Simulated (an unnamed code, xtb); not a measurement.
Gas-phase reaction in SMILES: [SiH3]O[Si](Cl)(Cl)O[SiH3] + 6 [H][H] (H2) -> 2 Cl (HCl) + 2 O (H2O) + 3 [SiH4] (SiH4)
Geometries: B3LYP-D3(BJ)/def2-TZVP minima from the unnamed code, one conformer each, not searched for the lowest.

Quantity: energy of full hydrogenation (electronic energy difference), in eV. Correlated levels leave the core frozen unless marked. No spin-orbit coupling. No relativistic terms. CBS marks a two-point X^-3 extrapolation of the correlation energy; Hartree-Fock from the larger set.

| level | program | energy of full hydrogenation (eV) |
|---|---|---|
| GFN2-xTB | xtb | [?] |
| PBE0-D4/def2-TZVP | unnamed code + dftd4 | 5.06 |
| CCSD/6-31G* | unnamed code | 5.85 |
| CCSD(T)/CBS(cc-pV(T+d)Z,cc-pV(Q+d)Z) | unnamed code | [?] |

**Question.** Fill in the missing entries.

**Answer.** 
- GFN2-xTB, energy of full hydrogenation (eV): 3.95
- CCSD(T)/CBS(cc-pV(T+d)Z,cc-pV(Q+d)Z), energy of full hydrogenation (eV): 5.32
